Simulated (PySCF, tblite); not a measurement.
Isomers of C8H11PSi, one GFN2-xTB conformer each. Single-point energies are computed at PBE0/pcSseg-1 (PySCF, gas phase, no added dispersion term), electronic only.

Question: Rank them by PBE0/pcSseg-1 energy, lowest first (kcal/mol).
A. `[SiH3:1][c:2]1[cH:3][p:4][cH:5][cH:6][c:7]1[CH:8]1[CH2:9][CH2:10]1` with C6–C7–C8–C9 -35°
B. `[SiH3:1][c:2]1[cH:3][cH:4][c:5]([CH:6]2[CH2:7][CH2:8]2)[p:9][cH:10]1` with C4–C5–C6–C7 -145°

Answer: B (0.0), A (0.5).

Neighbours under 2.5 kcal/mol apart ([SiH3]c1ccc(C2CC2)pc1 and [SiH3]c1cpccc1C1CC1) can change places with a better method, another conformer or zero-point energy. GFN2-xTB itself gives, in the same order: 0.0, 2.5. Both levels put the same isomer lowest.

Q: Which frontier levels, dipoles and rotational constants go with these structures?

A: 
```csv
SMILES,"HOMO (eV, PBE0/pcSseg-1)",LUMO (eV),dipole (D),"A, B, C (MHz)"
[SiH3]c1ccc(C2CC2)pc1,-6.79,-1.54,1.51,"3053, 502.4, 448.7"
[SiH3]c1cpccc1C1CC1,-6.94,-1.53,2.15,"1410, 809.0, 536.8"
```

Q: What happens when harmonic zero-point energies from GFN2-xTB frequencies are added?

A: 
| SMILES | ZPE (kcal/mol) | electronic (kcal/mol) | with ZPE (kcal/mol) |
| --- | --- | --- | --- |
| [SiH3]c1ccc(C2CC2)pc1 | 98.3 | 0.0 | 0.0 |
| [SiH3]c1cpccc1C1CC1 | 98.6 | 0.5 | 0.8 |

The zero-point energies span 0.3 kcal/mol. The order is unchanged.

Wall time of the runs with 21 atoms in the input, where recorded: PBE0/pcSseg-1 NMR shielding in PySCF (2 runs), 49 to 56 s each. They ran on one thread of Arm Neoverse V2 (where recorded). The times give a sense of scale. Some hosts were shared with other jobs.
